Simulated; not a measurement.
[Ni(CN)4]2- (NiC₄N₄²⁻), relaxed as a triplet with UKS PBE-D4/def2-SVPD, starting from the PBE-D4/def2-SVPD geometry of the charge -2 singlet. Force threshold 0.02 eV/Å.

A multiply charged anion in the gas phase is held together partly by the finite basis. The highest occupied level of the charge -2 triplet lies above zero (up to 2.05 eV). The electron is either unbound and held by the finite basis, or the level is raised by self-interaction error. At PBE-D4/def2-SVPD a singlet of charge -2 lies 1.27 eV below the triplet, each at its own geometry.

Start:

```xyz
9

Ni   -0.0001   -0.0001   -0.0002
C     1.5435   -0.8137   -0.6875
N     2.5163   -1.3276   -1.1220
C     0.3843    1.5540   -0.9770
N     0.6275    2.5350   -1.5916
C    -1.5453    0.8126    0.6847
N    -2.5205    1.3246    1.1160
C    -0.3826   -1.5529    0.9793
N    -0.6230   -2.5319    1.5982
```

| step | energy (eV) | largest force component (eV/Å) | SCF passes |
| --- | --- | --- | --- |
| 1 | -51119.6084 | 2.487 | 85 |
| 2 | -51120.2289 | 1.410 | 26 |
| 3 | -51120.4783 | 0.189 | 27 |
| 4 | -51120.4930 | 0.096 | 23 |
| 5 | -51120.5513 | 0.200 | 33 |
| 6 | -51120.7562 | 1.038 | 133 |
| 7 | -51121.0085 | 0.376 | 40 |
| 8 | -51121.2412 | 0.468 | 31 |
| 9 | -51121.4114 | 0.406 | 30 |
| 10 | -51121.5230 | 0.496 | 31 |
| 11 | -51121.5971 | 0.576 | 29 |
| 12 | -51121.6463 | 0.819 | 30 |
| 13 | -51121.6505 | 0.588 | 30 |
| 14 | -51121.6842 | 0.374 | 29 |
| 15 (rejected) | -51121.6826 | 0.137 | 29 |
| 16 | -51121.6920 | 0.072 | 30 |
| 17 | -51121.6941 | 0.026 | 24 |
| 18 (rejected) | -51121.6941 | 0.057 | 24 |
| 19 | -51121.6942 | 0.011 | 24 |

Force components are those of the run's own axes.

End:

```csv
atom,x (Å),y (Å),z (Å)
Ni1,-0.1447,-0.0970,-0.2108
C2,1.0042,-1.1410,-1.4207
N3,1.6140,-1.7848,-2.2057
C4,0.8059,1.5917,-0.0711
N5,1.3760,2.6275,-0.0148
C6,-2.0291,0.4542,-0.0724
N7,-3.1794,0.7359,-0.0749
C8,0.1847,-0.9279,1.5142
N9,0.3685,-1.4586,2.5562
```

By distances, no bond broke or formed. The bond that changes most is Ni1–C2, from 1.88 to 1.97 Å (atoms count from 1).

No frequencies were taken in this run, so the end may be a saddle point.

Run time 83 s (4 threads of Arm Neoverse V2 on a shared host).
